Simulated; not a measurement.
**Nudged elastic band run: BrCl3H4NOTa**

input.yaml

```yaml
crystal:
  periodic: [false, false, false]
  atoms:
    - { symbol: Ta, position_ang: [-0.157159, 0.146919, 0.194639] }
    - { symbol: "N", position_ang: [1.845119, -0.044503, 0.321214] }
    - { symbol: H, position_ang: [2.368899, 0.160751, 1.179597] }
    - { symbol: H, position_ang: [2.456318, -0.038389, -0.50322] }
    - { symbol: Cl, position_ang: [0.021576, 0.455665, 2.529367] }
    - { symbol: Cl, position_ang: [0.261012, -0.089049, -2.117312] }
    - { symbol: O, position_ang: [-1.099584, 1.755594, -0.040581] }
    - { symbol: H, position_ang: [-1.043071, 2.720607, -0.136863] }
    - { symbol: Cl, position_ang: [-1.473396, -1.749337, 0.34904] }
    - { symbol: Br, position_ang: [2.646188, -3.380121, 0.75706] }
    - { symbol: H, position_ang: [2.216196, -1.993836, 0.571459] }
basis:
  gaussian: { orbitals: def2-SVP }
hamiltonian:
  xc: pbe
neb:
  order_check: false
  images: 9
  f_tol: 0.03
  max_iterations: 50
  final_atoms:
    - { symbol: Ta, position_ang: [-0.06835752, -0.63483315, 0.21997367] }
    - { symbol: "N", position_ang: [2.19484817, 0.07418046, 0.22225142] }
    - { symbol: H, position_ang: [2.4419832, 0.48422737, 1.13490828] }
    - { symbol: H, position_ang: [2.38352141, 0.77455812, -0.50910284] }
    - { symbol: Cl, position_ang: [0.07434192, 0.06482511, 2.51236946] }
    - { symbol: Cl, position_ang: [0.45388369, -0.9909322, -2.04737355] }
    - { symbol: O, position_ang: [-0.4341578, 1.21481502, -0.13351085] }
    - { symbol: H, position_ang: [-0.59844852, 1.94713826, 0.48866942] }
    - { symbol: Cl, position_ang: [-2.23921137, -1.43293942, 0.20990037] }
    - { symbol: Br, position_ang: [1.00733694, -2.83201827, 0.94016246] }
    - { symbol: H, position_ang: [2.82635789, -0.72472031, 0.06615215] }
  initial_path:
    images:
      - { positions_ang: [[-0.157159, 0.146919, 0.194639], [1.845119, -0.044503, 0.321214], [2.368899, 0.160751, 1.179597], [2.456318, -0.038389, -0.50322], [0.021576, 0.455665, 2.529367], [0.261012, -0.089049, -2.117312], [-1.099584, 1.755594, -0.040581], [-1.043071, 2.720607, -0.136863], [-1.473396, -1.749337, 0.34904], [2.646188, -3.380121, 0.75706], [2.216196, -1.993836, 0.571459]] }
      - { positions_ang: [[-0.12422652, 0.11950195, 0.15323442], [1.97929809, -0.05080181, 0.25654953], [2.50039184, 0.01560962, 1.10123652], [2.57806176, 0.0446317, -0.56011035], [0.01762712, 0.39240511, 2.51433576], [0.21144465, -0.0951788, -2.18964532], [-1.06802441, 1.76252314, -0.05407754], [-1.11755634, 2.56990881, 0.04374521], [-1.43877012, -1.81601734, 0.29813183], [2.28741134, -3.16582499, 0.92650206], [2.2164406, -1.83245639, 0.61449788]] }
      - { positions_ang: [[-0.09129403, 0.09208491, 0.11182984], [2.11347717, -0.05710063, 0.19188507], [2.63188468, -0.12953176, 1.02287603], [2.69980553, 0.1276524, -0.6170007], [0.01367823, 0.32914521, 2.49930451], [0.1618773, -0.1013086, -2.26197864], [-1.03646482, 1.76945229, -0.06757409], [-1.19204169, 2.41921062, 0.22435342], [-1.40414425, -1.88269768, 0.24722366], [1.92863468, -2.95152898, 1.09594412], [2.21668519, -1.67107677, 0.65753677]] }
      - { positions_ang: [[-0.05836155, 0.06466786, 0.07042526], [2.24765626, -0.06339944, 0.1272206], [2.76337753, -0.27467315, 0.94451555], [2.82154929, 0.2106731, -0.67389105], [0.00972935, 0.26588532, 2.48427327], [0.11230995, -0.1074384, -2.33431195], [-1.00490524, 1.77638143, -0.08107063], [-1.26652703, 2.26851242, 0.40496162], [-1.36951837, -1.94937802, 0.19631549], [1.56985802, -2.73723297, 1.26538619], [2.21692979, -1.50969716, 0.70057565]] }
      - { positions_ang: [[-0.02542907, 0.03725082, 0.02902068], [2.38183534, -0.06969825, 0.06255614], [2.89487037, -0.41981453, 0.86615507], [2.94329306, 0.2936938, -0.7307814], [0.00578047, 0.20262543, 2.46924203], [0.0627426, -0.1135682, -2.40664527], [-0.97334565, 1.78331058, -0.09456718], [-1.34101237, 2.11781423, 0.58556983], [-1.33489249, -2.01605836, 0.14540731], [1.21108136, -2.52293696, 1.43482825], [2.21717438, -1.34831754, 0.74361454]] }
      - { positions_ang: [[0.00750342, 0.00983377, -0.0123839], [2.51601443, -0.07599707, -0.00210833], [3.02636321, -0.56495591, 0.78779458], [3.06503682, 0.3767145, -0.78767175], [0.00183158, 0.13936553, 2.45421079], [0.01317525, -0.11969799, -2.47897859], [-0.94178606, 1.79023972, -0.10806372], [-1.41549771, 1.96711604, 0.76617804], [-1.30026662, -2.0827387, 0.09449914], [0.8523047, -2.30864095, 1.60427031], [2.21741898, -1.18693793, 0.78665342]] }
      - { positions_ang: [[-0.00766877, -0.11909961, 0.03408761], [2.45178117, -0.04596156, 0.04276362], [2.90948721, -0.35511925, 0.85721732], [2.92873374, 0.45628322, -0.73195797], [0.01633365, 0.12445745, 2.46584252], [0.10131694, -0.29394483, -2.39265758], [-0.84026041, 1.67515478, -0.11315315], [-1.25208788, 1.96312049, 0.71067632], [-1.48805557, -1.95277885, 0.11757939], [0.88331115, -2.41331642, 1.47144874], [2.33920676, -1.0944944, 0.64255317]] }
      - { positions_ang: [[-0.02284096, -0.248033, 0.08055913], [2.38754792, -0.01592606, 0.08763557], [2.79261121, -0.1452826, 0.92664006], [2.79243066, 0.53585195, -0.67624418], [0.03083572, 0.10954936, 2.47747426], [0.18945863, -0.46819167, -2.30633657], [-0.73873476, 1.56006984, -0.11824257], [-1.08867804, 1.95912493, 0.65517459], [-1.67584452, -1.82281899, 0.14065963], [0.9143176, -2.51799188, 1.33862717], [2.46099454, -1.00205088, 0.49845291]] }
      - { positions_ang: [[-0.03801315, -0.37696638, 0.12703064], [2.32331467, 0.01410945, 0.13250752], [2.67573521, 0.06455406, 0.9960628], [2.65612757, 0.61542067, -0.6205304], [0.04533778, 0.09464128, 2.48910599], [0.27760032, -0.64243851, -2.22001557], [-0.63720911, 1.4449849, -0.123332], [-0.9252682, 1.95512938, 0.59967287], [-1.86363347, -1.69285914, 0.16373988], [0.94532405, -2.62266735, 1.2058056], [2.58278233, -0.90960736, 0.35435266]] }
      - { positions_ang: [[-0.05318533, -0.50589976, 0.17350216], [2.25908142, 0.04414495, 0.17737947], [2.5588592, 0.27439072, 1.06548554], [2.51982449, 0.6949894, -0.56481662], [0.05983985, 0.07973319, 2.50073772], [0.36574201, -0.81668536, -2.13369456], [-0.53568346, 1.32989996, -0.12842142], [-0.76185836, 1.95113382, 0.54417115], [-2.05142242, -1.56289928, 0.18682013], [0.97633049, -2.72734281, 1.07298403], [2.70457011, -0.81716383, 0.2102524]] }
      - { positions_ang: [[-0.06835752, -0.63483315, 0.21997367], [2.19484817, 0.07418046, 0.22225142], [2.4419832, 0.48422737, 1.13490828], [2.38352141, 0.77455812, -0.50910284], [0.07434192, 0.06482511, 2.51236946], [0.45388369, -0.9909322, -2.04737355], [-0.4341578, 1.21481502, -0.13351085], [-0.59844852, 1.94713826, 0.48866942], [-2.23921137, -1.43293942, 0.20990037], [1.00733694, -2.83201827, 0.94016246], [2.82635789, -0.72472031, 0.06615215]] }
```

Command:

```bash
$ dft run input.yaml --threads 4 --pin off --max-ram 5120MiB --backend cpu --events-out ev --progress --plain --runs-dir out
```

Output, in part (warnings, iteration lines, the closing report on the highest movable image, with atoms numbered from 0):

```
NEB end point (image 0): max|allowed force component| = 7.253e-3 eV/Å (the criterion of neb.relax_end_points is 1.000e-2)
NEB end point (image 10): max|allowed force component| = 2.214e-2 eV/Å (the criterion of neb.relax_end_points is 1.000e-2)
NEB iter   1: max|band force component| = 2.892e1 eV/Å  barrier→ = 5.7424 eV  barrier← = 7.0423 eV  Δτ_max = 0.2000 Å  (513 SCF iters)
NEB iter   2: max|band force component| = 2.369e0 eV/Å  barrier→ = 2.6770 eV  barrier← = 3.9769 eV  Δτ_max = 0.2000 Å  (363 SCF iters)
NEB iter   3: max|band force component| = 3.257e0 eV/Å  barrier→ = 1.4758 eV  barrier← = 2.7758 eV  Δτ_max = 0.1001 Å  (347 SCF iters)
NEB iter   4: max|band force component| = 1.608e0 eV/Å  barrier→ = 0.9041 eV  barrier← = 2.2041 eV  Δτ_max = 0.2000 Å  (337 SCF iters)
NEB iter   5: max|band force component| = 1.168e0 eV/Å  barrier→ = 0.3457 eV  barrier← = 1.6457 eV  Δτ_max = 0.1979 Å  (322 SCF iters)
NEB iter   6: max|band force component| = 1.836e0 eV/Å  barrier→ = 0.1538 eV  barrier← = 1.4538 eV  Δτ_max = 0.1012 Å  (321 SCF iters)
NEB iter   7: max|band force component| = 1.608e0 eV/Å  barrier→ = 0.1390 eV  barrier← = 1.4390 eV  Δτ_max = 0.1007 Å  (314 SCF iters)
NEB iter   8: max|band force component| = 7.532e-1 eV/Å  barrier→ = 0.1317 eV  barrier← = 1.4317 eV  Δτ_max = 0.1988 Å  (315 SCF iters)
NEB iter   9: max|band force component| = 7.078e-1 eV/Å  barrier→ = 0.1249 eV  barrier← = 1.4249 eV  Δτ_max = 0.1992 Å  (326 SCF iters)
NEB iter  10: max|band force component| = 4.096e-1 eV/Å  barrier→ = 0.1127 eV  barrier← = 1.4127 eV  CI = image 3  Δτ_max = 0.2000 Å  (320 SCF iters)
NEB iter  11: max|band force component| = 7.685e-1 eV/Å  barrier→ = 0.1334 eV  barrier← = 1.4334 eV  CI = image 3  Δτ_max = 0.0842 Å  (333 SCF iters)
NEB iter  12: max|band force component| = 2.351e-1 eV/Å  barrier→ = 0.1298 eV  barrier← = 1.4297 eV  CI = image 3  Δτ_max = 0.0489 Å  (303 SCF iters)
NEB iter  13: max|band force component| = 1.152e-1 eV/Å  barrier→ = 0.1287 eV  barrier← = 1.4286 eV  CI = image 3  Δτ_max = 0.0538 Å  (300 SCF iters)
NEB iter  14: max|band force component| = 9.026e-2 eV/Å  barrier→ = 0.1278 eV  barrier← = 1.4278 eV  CI = image 3  Δτ_max = 0.0555 Å  (302 SCF iters)
NEB iter  15: max|band force component| = 1.494e-1 eV/Å  barrier→ = 0.1270 eV  barrier← = 1.4269 eV  CI = image 3  Δτ_max = 0.0277 Å  (302 SCF iters)
NEB iter  16: max|band force component| = 6.584e-2 eV/Å  barrier→ = 0.1263 eV  barrier← = 1.4263 eV  CI = image 3  Δτ_max = 0.0257 Å  (300 SCF iters)
NEB iter  17: max|band force component| = 4.712e-2 eV/Å  barrier→ = 0.1257 eV  barrier← = 1.4257 eV  CI = image 3  Δτ_max = 0.0378 Å  (301 SCF iters)
NEB iter  18: max|band force component| = 4.797e-2 eV/Å  barrier→ = 0.1254 eV  barrier← = 1.4253 eV  CI = image 3  Δτ_max = 0.0189 Å  (307 SCF iters)
NEB iter  19: max|band force component| = 4.740e-2 eV/Å  barrier→ = 0.1251 eV  barrier← = 1.4251 eV  CI = image 3  Δτ_max = 0.0190 Å  (306 SCF iters)
NEB iter  20: max|band force component| = 3.773e-2 eV/Å  barrier→ = 0.1250 eV  barrier← = 1.4250 eV  CI = image 3  Δτ_max = 0.0095 Å  (302 SCF iters)
NEB iter  21: max|band force component| = 1.945e-2 eV/Å  barrier→ = 0.1249 eV  barrier← = 1.4249 eV  CI = image 3  Δτ_max = 0.0000 Å  (654 SCF iters)
Total energy: -112724.09592264 eV, -4142.5341180204 hartree
Atom 0 at    -0.024298    -0.039206     0.128177 Å, force     0.001045     0.000594    -0.003103 eV/Å
Atom 1 at     2.048979    -0.016208     0.281225 Å, force    -0.000905     0.003281     0.004188 eV/Å
Atom 2 at     2.507871     0.389205     1.105939 Å, force     0.001190    -0.000849     0.000948 eV/Å
Atom 3 at     2.634071     0.104012    -0.554580 Å, force    -0.000969     0.001198     0.000506 eV/Å
Atom 4 at     0.115021     0.270137     2.460256 Å, force     0.003500     0.000445    -0.001296 eV/Å
Atom 5 at     0.430528    -0.499859    -2.121250 Å, force    -0.002557    -0.002418    -0.000775 eV/Å
Atom 6 at    -0.785486     1.640795    -0.184491 Å, force    -0.000312    -0.002487     0.006282 eV/Å
Atom 7 at    -1.206512     2.344069     0.340661 Å, force     0.001018     0.001162    -0.003769 eV/Å
Atom 8 at    -1.722403    -1.611093     0.310473 Å, force    -0.001803    -0.001043    -0.002650 eV/Å
Atom 9 at     1.878274    -3.074520     0.785521 Å, force    -0.001182    -0.000347     0.000423 eV/Å
Atom 10 at     2.166054    -1.563032     0.552468 Å, force     0.000976     0.000464    -0.000755 eV/Å
Dipole moment:     0.032872     1.145178    -0.005006 e Å
```

It converged. A vibrational analysis at the climbing image gives one clearly imaginary mode, 127i cm⁻¹: a first-order saddle point. The orbitals stay closed-shell, which can raise the energy where a bond breaks towards radicals; this wasn't checked here.

Final band (atoms are numbered from 1 in the order of the input):

```json
{"image": "0", "path coordinate (Å)": "0.00", "energy (eV)": "0.000", "Br10–H11 (Å)": "1.46", "Ta1–Br10 (Å)": "4.54", "N2–H11 (Å)": "2.00"}
{"image": "1", "path coordinate (Å)": "0.52", "energy (eV)": "0.012", "Br10–H11 (Å)": "1.47", "Ta1–Br10 (Å)": "4.35", "N2–H11 (Å)": "1.96"}
{"image": "2", "path coordinate (Å)": "1.03", "energy (eV)": "0.068", "Br10–H11 (Å)": "1.49", "Ta1–Br10 (Å)": "4.02", "N2–H11 (Å)": "1.83"}
{"image": "3", "path coordinate (Å)": "1.55", "energy (eV)": "0.125", "Br10–H11 (Å)": "1.56", "Ta1–Br10 (Å)": "3.64", "N2–H11 (Å)": "1.57"}
{"image": "4", "path coordinate (Å)": "1.95", "energy (eV)": "-0.093", "Br10–H11 (Å)": "1.82", "Ta1–Br10 (Å)": "3.40", "N2–H11 (Å)": "1.19"}
{"image": "5", "path coordinate (Å)": "2.36", "energy (eV)": "-0.542", "Br10–H11 (Å)": "1.98", "Ta1–Br10 (Å)": "3.05", "N2–H11 (Å)": "1.09"}
{"image": "6", "path coordinate (Å)": "2.77", "energy (eV)": "-0.973", "Br10–H11 (Å)": "2.17", "Ta1–Br10 (Å)": "2.74", "N2–H11 (Å)": "1.05"}
{"image": "7", "path coordinate (Å)": "3.18", "energy (eV)": "-1.188", "Br10–H11 (Å)": "2.46", "Ta1–Br10 (Å)": "2.60", "N2–H11 (Å)": "1.04"}
{"image": "8", "path coordinate (Å)": "3.58", "energy (eV)": "-1.270", "Br10–H11 (Å)": "2.69", "Ta1–Br10 (Å)": "2.57", "N2–H11 (Å)": "1.03"}
{"image": "9", "path coordinate (Å)": "3.99", "energy (eV)": "-1.297", "Br10–H11 (Å)": "2.83", "Ta1–Br10 (Å)": "2.55", "N2–H11 (Å)": "1.03"}
{"image": "10", "path coordinate (Å)": "4.40", "energy (eV)": "-1.300", "Br10–H11 (Å)": "2.92", "Ta1–Br10 (Å)": "2.55", "N2–H11 (Å)": "1.03"}
```

The run took 9.5 min on 4 threads of Arm Neoverse V2, with other jobs on the host, peak memory 0.31 GiB.
